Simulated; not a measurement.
All-electron atom: the cobalt ion Co3+ in [Ar] 3d6.

Calculated with a radial shooting solver on a logarithmic mesh with Libxc functionals: scalar-relativistic Kohn-Sham, PBE, spin-polarised, spherical densities, point nucleus; open shells are filled with parallel spins first.

Energy parts (eV):
part                      energy
total                 -37852.257
kinetic                38343.764
electron-nucleus      -89764.344
Hartree                15159.820
exchange-correlation   -1591.497

Orbitals (lengths in bohr, moments of r in powers of bohr; r(max) is where P^2 peaks):
\begin{tabular}{lrrr}
orbital & occ. & eigenvalue (eV) & r(max) \\ \hline
1s down & 1 & -7631.720 & 0.03678 \\
1s up & 1 & -7631.708 & 0.03678 \\
2s up & 1 & -938.7981 & 0.2132 \\
2s down & 1 & -936.5259 & 0.2130 \\
2p up & 3 & -809.4518 & 0.1721 \\
2p down & 3 & -807.7387 & 0.1719 \\
3s up & 1 & -142.6072 & 0.6669 \\
3s down & 1 & -137.7375 & 0.6680 \\
3p up & 3 & -105.5930 & 0.6755 \\
3p down & 3 & -100.8161 & 0.6772 \\
3d up & 5 & -46.9265 & 0.6526 \\
3d down & 1 & -42.4044 & 0.6604 \\
\end{tabular}

The highest occupied level is 3d down at -42.404 eV. For comparison, the ionisation energy in NIST's Atomic Spectra Database is 51.3 eV (semi-empirical). In exact Kohn-Sham theory the highest level is minus the ionisation energy, but local and semilocal functionals leave it too shallow, through self-interaction and a potential that decays too fast; potentials with the right tail come closer. Spin moment in Bohr magnetons: 4. The density falls to 0.001 e/bohr^3 at r = 2.70 bohr.

Time and hardware: the calculation behind this took 0.19 s of wall time on one thread (processor not recorded).
